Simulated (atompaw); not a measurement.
Building the PAW (atompaw) potential for lead (PBE, scalar-relativistic).

lead (Pb), PAW, made with atompaw 4.2.0.5 (PBE, scalar-relativistic). Core [Xe] 4f14, reference 5d10 6s2 6p1 (charge +1). Waves: 6s (bound): rc 1.55 bohr; 6s channel at -0.65 Ry: rc 1.55 bohr; 6p (bound): rc 1.35 bohr; 6p channel at 2.55 Ry: rc 1.55 bohr; 5d (bound): rc 1.50 bohr; 5d channel at -1.3 Ry: rc 1.55 bohr. Local part: bessel scheme, radius 1.45 bohr. Core correction: smooth core density matched at 0.80 bohr. Augmentation charge: besselshape compensation charge, radius 1.40 bohr; PAW radius 1.55 bohr; waves and projectors: custom rrkj vanderbiltortho.

All-electron outer shells of the reference configuration (PBE, scalar-relativistic, ld1.x):

```
shell  level (eV)  outermost node (bohr)  outermost maximum (bohr)
   5p      -93.54                   0.49                      0.88
   5d      -28.85                   0.52                      1.07
   6s      -19.23                   1.01                      1.95
   6p       -9.86                   1.18                      2.50
```

(1) Does this generation succeed?

## Answers

(1) No. atompaw 4.2.0.5 stopped with "atompaw: The overlap operator has at least one negative eigenvalue!": the overlap operator built from these waves and projectors is not positive definite.

Time and hardware: the atompaw run behind this lasted 8 s of wall time on one thread (processor not recorded).
